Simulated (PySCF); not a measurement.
Constitutional and geometric isomers with formula CH6N2Si. Isolated molecules, 0 K electronic values unless said otherwise. One relaxed conformer stands for each flexible species; it need not be the lowest. Strings in code marks are SMILES.

All values below come from PBE-D3(BJ)/def2-TZVP // PBE0-D4/def2-TZVP (PySCF). Excitations are Tamm–Dancoff values on a coarser integration grid. The basis has no diffuse functions, so Rydberg states are missing or too high.

```json
[
 {"species": "`N/C=[SiH]\\N`", "T1 excitation (TDA) (eV)": "1.66", "HOMO (eV)": "-4.08", "LUMO (eV)": "-1.71", "S1 excitation (TDA) (eV)": "3.91", "S1 oscillator strength": "0.064"},
 {"species": "`[SiH2](N)N=C`", "T1 excitation (TDA) (eV)": "3.29", "HOMO (eV)": "-5.56", "LUMO (eV)": "-1.91", "S1 excitation (TDA) (eV)": "3.88", "S1 oscillator strength": "0.001"},
 {"species": "`C1N[SiH2]N1`", "T1 excitation (TDA) (eV)": "4.18", "HOMO (eV)": "-5.16", "LUMO (eV)": "-0.85", "S1 excitation (TDA) (eV)": "4.39", "S1 oscillator strength": "0.000"}
]
```
